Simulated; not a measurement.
A set of 12 reactions (ligand exchange), with CCSD(T)/CBS values in kJ/mol:

```json
{"reaction": "`F[SiH](F)[SiH](Cl)Cl` + `C=C[SiH2]O` → `C=C[SiH2]O[SiH](F)F` + `Cl[SiH2]Cl`", "ΔE": "-166.9"}
{"reaction": "`C[S][Sn][SH]` + `O[SiH3]` → `C[S][Sn][O][SiH3]` + H₂S", "ΔE": "18.9"}
{"reaction": "`CCO[SiH2]P` + H₂Se → `P[SiH2][SeH]` + `CCO`", "ΔE": "25.8"}
{"reaction": "`C[O][W](=[O])([OH])([Cl])[Cl]` + H–F → `[O]=[W]([OH])([F])([Cl])[Cl]` + CH₃OH", "ΔE": "15.9"}
{"reaction": "`C[B](Cl)[InH2]` + `CC(C)(C)N` → `CC(C)(C)[NH][InH2]` + `CBCl`", "ΔE": "-41.6"}
{"reaction": "`C[S][Ga]([Cl])[Cl]` + H₂S → `[SH][Ga]([Cl])[Cl]` + CH₃SH", "ΔE": "1.5"}
{"reaction": "`C[B](Cl)[InH2]` + H₂S → `[SH][InH2]` + `CBCl`", "ΔE": "-115.4"}
{"reaction": "`[NH2][W]([OH])(=[S])=[S]` + `CNC` → `C[N](C)[W]([OH])(=[S])=[S]` + NH₃", "ΔE": "-24.4"}
{"reaction": "`[CH3][AlH][Cl]` + `BN` → `B[NH][AlH][Cl]` + CH₄", "ΔE": "-78.3"}
{"reaction": "`CBC(C)F` + H–F → `CC(F)BF` + CH₄", "ΔE": "-134.4"}
{"reaction": "`C[NH][GeH]([Cl])[O]C` + CH₃OH → `C[O][GeH]([Cl])[O]C` + CH₃NH₂", "ΔE": "-24.2"}
{"reaction": "`F[Si]S` + NH₃ → `N[Si]F` + H₂S", "ΔE": "-18.1"}
```

Gas-phase electronic energies from the program, PBE0-D4/def2-TZVP geometries. CCSD(T)/CBS adds triple-zeta CCSD(T) − MP2 to the extrapolated MP2 energy (def2 sets, frozen cores). Small cases extrapolate CCSD(T) itself. DFT in def2-TZVPP. B3LYP here is the variant with VWN-RPA as its local correlation; programs differ in this. def2 core potentials past Kr. For Ga, Ge, In, Se, Sn, W outer-core shells are correlated without core-valence functions, which leaves a few kJ/mol of doubt a bond. Scalar relativity is left out up to krypton. One conformer a species, not always the lowest.

Give the mean, mean absolute and largest difference (level minus CCSD(T)/CBS, kJ/mol) for: PBE-D4, r2SCAN-D4, PBE0-D4, B3LYP-D4, ωB97X-V, ωB97M-V, r2SCAN, PBE0, B3LYP, HF/def2-TZVPP, HF/def2-QZVPP, MP2/def2-QZVPP, SCS-MP2/def2-QZVPP, CCSD/CBS(def2). (An estimate is asked.)

Computed: 
```tsv
level	mean	mean absolute	largest
PBE-D4	4.6	8.3	31.9
r2SCAN-D4	-0.5	5.3	-14.8
PBE0-D4	3.5	7.0	18.9
B3LYP-D4	0.3	4.6	-10.2
ωB97X-V	-0.4	6.0	-17.0
ωB97M-V	-0.1	4.7	-15.6
r2SCAN	-0.6	6.2	-17.1
PBE0	3.3	9.2	19.0
B3LYP	-0.2	8.9	-21.8
HF/def2-TZVPP	-5.0	16.7	31.3
HF/def2-QZVPP	-5.7	17.3	31.1
MP2/def2-QZVPP	-1.5	3.5	-13.0
SCS-MP2/def2-QZVPP	-2.6	3.4	-8.6
CCSD/CBS(def2)	-0.3	2.7	7.0
```

The largest T1 diagnostic in the set is 0.022, for `[NH2][W]([OH])(=[S])=[S]` (customary mark 0.02).

CCSD(T)/CBS is a level of theory with its own doubt, and the functionals carry their triple-zeta basis error, so these figures describe this set and don't rank the functionals.

Wall-clock times of runs on species here (2 to 18 atoms): PBE-D4/def2-TZVPP single point (39 runs), 0.2 to 8 s each on 2 to 4 threads, plus one NVIDIA H100 GPU for 7 of the runs; B97M-V/def2-TZVPP single point (32 runs), 0.45 to 19 s each on 2 to 4 threads, plus one NVIDIA H100 GPU for 4 of the runs; CCSD(T)/def2-QZVPP single point (13 runs), 0.75 s to 3.8 min each on 2 to 4 threads, plus one NVIDIA H100 GPU for 4 of the runs; PBE0-D4/def2-TZVP vibrational analysis (29 runs), 1.2 s to 5.1 min each on 2 to 4 threads, plus one NVIDIA H100 GPU for 2 of the runs. They ran on various AMD EPYC, Arm Neoverse and Intel Xeon processors (where recorded). Some hosts and some GPUs were shared, and the program was a development build.
